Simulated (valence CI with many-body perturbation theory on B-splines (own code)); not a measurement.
Sg LVIII: E2, M1 decay

Computed by configuration interaction combined with many-body perturbation theory (CI+MBPT): three valence electrons over a frozen Dirac-Fock core [Kr] 4d10, a basis of 8 s, 8 p, 9 d, 9 f, 6 g, 3 h, 2 i functions for each j, with the one-electron correlation potential Σ1, the two-electron term Σ2, the three-electron term Σ3, Breit, model QED; selected CI, second order for the rest (own B-spline code, finite nucleus).

No measured spectrum was set against this ion. As an estimate, large intervals hold to a few tenths of a per cent, small ones and those within an open d or f shell to about a per cent. Core correlation moves these levels by up to 10000 cm⁻¹, and in measured spectra 5 to 20 % of such shifts remained as error; rates that hang on mixing are uncertain with them. Only levels of the ground parity were solved; by the run's estimate the other parity begins above the list, which can be wrong where configurations are misplaced. The start configuration was taken from a lighter ion of the sequence.

Lines 1 to 50 of 120 in falling wavelength, among levels below 1050400 cm⁻¹, chosen from the decays that carry over 1 % of a level's rate. Wavelengths and rates use the calculated energies. Electric multipoles are in the length gauge, E1 and E2 with the static RPA response of the core. S is in atomic units (e²a₀⁴ for E2 and M2, e²a₀⁶ for E3), for M1 in squared Bohr magnetons. Weak lines are less certain than strong ones. Lines between different terms over intervals too small for the method are left out, as are lines whose strength nearly cancels. The highest levels of a list are the least certain.

Levels are named by their leading jj configuration (3d3/2^4 stands for four electrons in 3d with j = 3/2), which in mixed levels can hold well under half, so a name can repeat and another be missing. Letters in brackets count levels of one name in rising energy.

```
λ vac (Å)                       Upper                       Lower  Type   A (s⁻¹)  S (a.u.)
     3372   (4f5/2^2 4f7/2) J=9/2 [b]  (4f5/2^2 4f7/2) J=11/2 [b]    M1  1.65e+02  2.35e+00
     2938      (4f5/2^2 4f7/2) J=15/2      (4f5/2^2 4f7/2) J=13/2    M1  2.78e+02  4.19e+00
     2042             (4f5/2^3) J=5/2             (4f5/2^3) J=3/2    M1  4.17e+01  7.90e-02
     1879   (4f5/2^2 4f7/2) J=9/2 [b]   (4f5/2^2 4f7/2) J=7/2 [b]    M1  1.56e+03  3.84e+00
     1742   (4f5/2^2 4f7/2) J=3/2 [b]   (4f5/2^2 4f7/2) J=3/2 [a]    M1  1.45e+03  1.14e+00
     1568  (4f5/2^2 4f7/2) J=11/2 [b]      (4f5/2^2 4f7/2) J=13/2    M1  3.99e+02  6.85e-01
     1521      (4f5/2^2 4f7/2) J=13/2  (4f5/2^2 4f7/2) J=11/2 [a]    M1  3.48e+03  6.35e+00
     1412      (4f5/2 4f7/2^2) J=17/2      (4f5/2 4f7/2^2) J=15/2    M1  1.77e+03  3.32e+00
     1089  (4f5/2^2 4f7/2) J=11/2 [b]   (4f5/2^2 4f7/2) J=9/2 [a]    M1  1.02e+03  5.89e-01
    874.4   (4f5/2^2 4f7/2) J=7/2 [c]   (4f5/2^2 4f7/2) J=9/2 [b]    M1  2.36e+03  4.68e-01
    823.4   (4f5/2^2 4f7/2) J=9/2 [b]   (4f5/2^2 4f7/2) J=9/2 [a]    M1  1.87e+03  3.86e-01
    808.8             (4f5/2^3) J=5/2             (4f5/2^3) J=9/2    E2  3.25e+00  6.02e-03
    772.1  (4f5/2^2 4f7/2) J=11/2 [b]  (4f5/2^2 4f7/2) J=11/2 [a]    M1  1.06e+03  2.17e-01
    757.0   (4f5/2 4f7/2^2) J=9/2 [c]   (4f5/2 4f7/2^2) J=7/2 [a]    M1  2.74e+03  4.41e-01
    678.9   (4f5/2^2 4f7/2) J=7/2 [c]   (4f5/2^2 4f7/2) J=5/2 [b]    M1  1.58e+04  1.46e+00
    634.9   (4f5/2 4f7/2^2) J=5/2 [c]   (4f5/2 4f7/2^2) J=5/2 [b]    M1  9.86e+03  5.61e-01
    629.8   (4f5/2 4f7/2^2) J=7/2 [c]   (4f5/2 4f7/2^2) J=7/2 [a]    M1  6.19e+03  4.59e-01
    628.2   (4f5/2^2 4f7/2) J=9/2 [b]  (4f5/2^2 4f7/2) J=11/2 [a]    M1  3.75e+02  3.44e-02
    613.9   (4f5/2 4f7/2^2) J=7/2 [b]   (4f5/2^2 4f7/2) J=7/2 [c]    M1  4.83e+04  3.31e+00
    596.7   (4f5/2^2 4f7/2) J=7/2 [c]   (4f5/2^2 4f7/2) J=7/2 [b]    M1  1.43e+03  8.99e-02
    586.6   (4f5/2 4f7/2^2) J=5/2 [c]   (4f5/2 4f7/2^2) J=3/2 [b]    M1  2.74e+04  1.23e+00
    569.4            (4f7/2^3) J=15/2      (4f5/2 4f7/2^2) J=17/2    M1  7.75e+03  8.48e-01
    528.1   (4f5/2 4f7/2^2) J=9/2 [c]   (4f5/2^2 4f7/2) J=7/2 [c]    M1  1.26e+04  6.85e-01
    521.0   (4f5/2^2 4f7/2) J=5/2 [a]             (4f5/2^3) J=5/2    M1  2.16e+04  6.78e-01
    513.4   (4f5/2^2 4f7/2) J=3/2 [a]             (4f5/2^3) J=5/2    M1  1.36e+04  2.73e-01
    511.9   (4f5/2^2 4f7/2) J=7/2 [a]             (4f5/2^3) J=5/2    M1  6.55e+03  2.61e-01
    503.0  (4f5/2 4f7/2^2) J=11/2 [a]  (4f5/2^2 4f7/2) J=11/2 [b]    M1  1.68e+04  9.53e-01
    492.8   (4f5/2^2 4f7/2) J=7/2 [c]   (4f5/2^2 4f7/2) J=7/2 [a]    M1  1.75e+03  6.23e-02
    485.0   (4f5/2 4f7/2^2) J=9/2 [b]   (4f5/2^2 4f7/2) J=9/2 [b]    M1  8.06e+04  3.41e+00
    484.6   (4f5/2^2 4f7/2) J=7/2 [c]   (4f5/2^2 4f7/2) J=5/2 [a]    M1  1.35e+04  4.57e-01
    472.4  (4f5/2 4f7/2^2) J=13/2 [a]      (4f5/2^2 4f7/2) J=13/2    M1  6.05e+04  3.31e+00
    467.5   (4f5/2 4f7/2^2) J=3/2 [a]   (4f5/2^2 4f7/2) J=3/2 [b]    M1  9.71e+03  1.47e-01
    464.9   (4f5/2 4f7/2^2) J=3/2 [a]   (4f5/2^2 4f7/2) J=5/2 [b]    M1  3.01e+04  4.48e-01
    462.9   (4f5/2 4f7/2^2) J=7/2 [c]   (4f5/2^2 4f7/2) J=7/2 [c]    M1  5.52e+04  1.62e+00
    444.8   (4f5/2 4f7/2^2) J=7/2 [a]   (4f5/2^2 4f7/2) J=7/2 [b]    M1  3.96e+04  1.03e+00
    444.4  (4f5/2 4f7/2^2) J=11/2 [b]   (4f5/2^2 4f7/2) J=9/2 [b]    M1  5.99e+04  2.34e+00
    440.6      (4f5/2 4f7/2^2) J=15/2      (4f5/2^2 4f7/2) J=15/2    M1  1.44e+05  7.32e+00
    433.5   (4f5/2^2 4f7/2) J=7/2 [b]             (4f5/2^3) J=5/2    M1  2.88e+05  6.97e+00
    422.6   (4f5/2 4f7/2^2) J=5/2 [a]   (4f5/2^2 4f7/2) J=3/2 [b]    M1  3.29e+04  5.52e-01
    415.1   (4f5/2^2 4f7/2) J=5/2 [a]             (4f5/2^3) J=3/2    M1  2.20e+05  3.50e+00
    412.2             (4f7/2^3) J=9/2   (4f5/2 4f7/2^2) J=9/2 [b]    M1  3.75e+04  9.74e-01
    410.2   (4f5/2^2 4f7/2) J=3/2 [a]             (4f5/2^3) J=3/2    M1  2.13e+05  2.18e+00
    406.0   (4f5/2 4f7/2^2) J=9/2 [a]   (4f5/2^2 4f7/2) J=7/2 [a]    M1  1.27e+05  3.14e+00
    405.8            (4f7/2^3) J=15/2      (4f5/2 4f7/2^2) J=15/2    M1  1.85e+05  7.31e+00
    402.6  (4f5/2^2 4f7/2) J=11/2 [a]             (4f5/2^3) J=9/2    M1  4.36e+05  1.27e+01
    400.5            (4f7/2^3) J=11/2  (4f5/2 4f7/2^2) J=11/2 [b]    M1  1.44e+05  4.10e+00
    398.4   (4f5/2^2 4f7/2) J=5/2 [b]             (4f5/2^3) J=5/2    M1  1.67e+05  2.35e+00
    396.5   (4f5/2^2 4f7/2) J=3/2 [b]             (4f5/2^3) J=5/2    M1  9.47e+04  8.75e-01
    392.6  (4f5/2 4f7/2^2) J=11/2 [b]  (4f5/2^2 4f7/2) J=11/2 [b]    M1  1.78e+05  4.80e+00
    391.2       (4f5/2 4f7/2^2) J=1/2   (4f5/2^2 4f7/2) J=3/2 [b]    M1  2.69e+05  1.20e+00
```

The run behind this needed 1.7 min on one thread of Arm Neoverse V1. The host was shared with other jobs, which can slow a run.
